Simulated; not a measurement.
Correlation energies from several functionals, in hartree. Species: Ga+ [Ar] 3d10 4s2; Se+ [Ar] 3d10 4s2 4p3; Ra [Rn] 7s2; Sr [Kr] 5s2. All-electron calculation, non-relativistic Kohn-Sham, exchange-only LDA, spin-polarised, spherical densities, point nucleus. Program: a radial shooting solver on a logarithmic mesh with Libxc functionals. Every spin shell is full or empty, so the densities are truly spherical. Functionals are evaluated on that one density, not self-consistently.

| functional | Ga+ | Se+ | Ra | Sr |
|---|---|---|---|---|
| PW92 | -2.7120 | -2.9831 | -9.1798 | -3.4387 |
| Wigner | -1.5953 | -1.6811 | -4.7322 | -1.9964 |
| Chachiyo | -2.6711 | -2.9377 | -9.0825 | -3.3900 |
| P86 | -1.6260 | -1.8013 | -6.1050 | -2.1092 |
| PW91 | -1.5532 | -1.7212 | -5.8158 | -2.0024 |
| AM05 | -2.4983 | -2.7557 | -8.6592 | -3.1780 |
| OP (B88) | -1.4027 | -1.5207 | -4.6590 | -1.7648 |
| SCAN | -1.4496 | -1.5929 | -5.4675 | -1.8552 |
| B95 | -1.7196 | -1.9012 | -6.7552 | -2.2286 |

Time and hardware: 4 timed runs behind this needed 0.13 to 0.22 s of wall time each, on one thread (processor not recorded).
